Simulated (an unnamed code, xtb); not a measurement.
## Ligand exchange: C3H8 + Si(CH3)(NH2)3 → C3H9N + SiH(CH3)(NH2)2

Species: C3H8 (propane) `CCC`, singlet; Si(CH3)(NH2)3, singlet; C3H9N `CCCN`, singlet; SiH(CH3)(NH2)2, singlet. The partners trade H for NH2: C–H and Si–NH2 bonds give way to C–NH2 and Si–H.

Shapes, held fixed at every level: PBE0-D4/def2-TZVP. Flexible molecules stand in one conformer, not always the lowest. Programs: unnamed code, xtb 6.7.1. Electronic energies: no zero-point or thermal term.

| level | kind | ΔE (kJ/mol) | less CCSD(T)/CBS estimate | core time (sum over the molecules) |
| --- | --- | --- | --- | --- |
| GFN1-xTB | semi-empirical | +82.1 | -63.5 | - |
| PBE-D4/def2-TZVPP | GGA | +136.2 | -9.4 | 36 s |
| r2SCAN-D4/def2-TZVPP | meta-GGA | +146.0 | +0.4 | 52 s |
| wB97M-V/def2-TZVPP | range-separated hybrid | +144.9 | -0.7 | 2 min |
| wB97X-V/def2-TZVPP | range-separated hybrid | +140.1 | -5.5 | 88 s |
| B2PLYP/def2-TZVPP | double hybrid | +144.3 | -1.3 | 64 s |
| CCSD(T)/def2-TZVPP | coupled cluster or CI | +143.5 | -2.1 | 28 min |
| CCSD(T)/CBS estimate | coupled cluster or CI | +145.6 | 0.0 | 33 min |

The highest level, CCSD(T)/CBS estimate, gives ΔE = +145.6 kJ/mol; the levels span +82.1 to +146.0. GFN1-xTB strays far from the other rows. The column of differences is taken from that level and isn't an error. No measured value is set beside it here. The CBS estimate extrapolates MP2 from def2-TZVPP and def2-QZVPP and adds CCSD(T) − MP2 in the triple-zeta set, cores frozen. Core time is wall time times threads, on shared x86 and Arm servers, and rough.

Run times: PBE0-D4/def2-TZVP vibrational analysis in the unnamed code (3 runs, 11 to 14 atoms), 1.7 to 2.9 min each on 2 to 4 threads. The times give a sense of scale. Some hosts were shared, and the unnamed code was a development build.
